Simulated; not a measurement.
```yaml
crystal:
  periodic: [false, false, false]
  atoms:
    - {symbol: B, position_ang: [-0.000034, -0.000039, -0.004060]}
    - {symbol: C, position_ang: [1.574854, -0.039945, -0.017350]}
    - {symbol: H, position_ang: [1.961799, 0.511416, 0.860509]}
    - {symbol: H, position_ang: [1.954988, 0.526692, -0.887793]}
    - {symbol: H, position_ang: [2.029736, -1.042547, -0.025936]}
    - {symbol: C, position_ang: [-0.752989, 1.383889, -0.001940]}
    - {symbol: H, position_ang: [-1.410170, 1.443022, 0.886217]}
    - {symbol: H, position_ang: [0.187625, 2.279130, -0.021064]}
    - {symbol: H, position_ang: [-0.112375, 2.279130, -0.021064]}
    - {symbol: C, position_ang: [-0.821883, -1.343971, 0.015609]}
    - {symbol: H, position_ang: [-1.917504, -1.236579, 0.034792]}
    - {symbol: H, position_ang: [-0.513797, -1.954175, 0.885463]}
    - {symbol: H, position_ang: [-0.545259, -1.957135, -0.862722]}
basis:
  gaussian: {orbitals: def2-mTZVPP, nuclear_model: gaussian}
hamiltonian: {xc: {name: HSE06}}
scf: {omitted_lower_state_checks: [starts]}
output: {forces: true}
```

```sh
$ dft run in.yaml --threads 4 --pin off --events-out ev --progress --plain --max-ram 3916MiB
```

It prints (some lines left out):

```
Functional definition: HSE06
1134 factors; integrals over basis functions are off by at most 1.3e-3 eV
98 factors; integrals over basis functions are off by at most 4.5e-7 eV
mean field evaluation 1: about -3900.8655 eV, gradient 6.6e1 eV
mean field evaluation 2: about -3896.3805 eV, gradient 7.4e1 eV
mean field evaluation 4: about -3911.2672 eV, gradient 4.0e0 eV
mean field evaluation 8: about -3911.3169 eV, gradient 1.8e-1 eV
mean field evaluation 16: about -3911.3169 eV, gradient 1.9e-5 eV
mean field -3911.31694296 eV, -143.7382464680 hartree, gradient 1.9e-5 eV, S^2 0.000000; 0 other end points of the search recorded, 0 dependent functions left out
reference -3911.31698183 eV, -143.7382478965 hartree; 16, 16 occupied and 105, 105 virtual orbitals, 1134 factors
Total energy: -3911.31698183 eV, -143.7382478965 hartree
Atom 0 at    -0.000034    -0.000039    -0.004060 Å, force    -0.310262     1.809804    -0.178409 eV/Å
Atom 1 at     1.574854    -0.039945    -0.017350 Å, force     0.399916     0.273089    -0.153086 eV/Å
Atom 2 at     1.961799     0.511416     0.860509 Å, force    -0.038013    -0.294258    -0.178431 eV/Å
Atom 3 at     1.954988     0.526692    -0.887793 Å, force     0.034213    -0.239105     0.119432 eV/Å
Atom 4 at     2.029736    -1.042547    -0.025936 Å, force    -0.110516     0.274152    -0.048404 eV/Å
Atom 5 at    -0.752989     1.383889    -0.001940 Å, force    -1.566687    -5.780670    -0.139382 eV/Å
Atom 6 at    -1.410170     1.443022     0.886217 Å, force     0.517440     1.216211    -0.435482 eV/Å
Atom 7 at     0.187625     2.279130    -0.021064 Å, force   118.604409    -1.077007     1.062831 eV/Å
Atom 8 at    -0.112375     2.279130    -0.021064 Å, force  -117.355552     3.517735    -0.216902 eV/Å
Atom 9 at    -0.821883    -1.343971     0.015609 Å, force    -0.214512    -0.073470     0.211612 eV/Å
Atom 10 at    -1.917504    -1.236579     0.034792 Å, force     0.270194    -0.060827    -0.031333 eV/Å
Atom 11 at    -0.513797    -1.954175     0.885463 Å, force    -0.114587     0.179362    -0.184338 eV/Å
Atom 12 at    -0.545259    -1.957135    -0.862722 Å, force    -0.116043     0.254985     0.171894 eV/Å
Dipole moment:     0.251349     0.265357     0.233134 e Å
Checks for a lower state left out: starts
```

In this input one atom was put on top of another. The calculation finished and met its thresholds. The result belongs to that input, not to the species as meant.

HSE06 is defined as in plane-wave codes, on full-range PBE exchange.

Time and hardware: the calculation behind this (13 atoms in its input) took 1.6 s of wall time on 4 threads of Arm Neoverse V1. The host was shared with other jobs. The program was a development build.
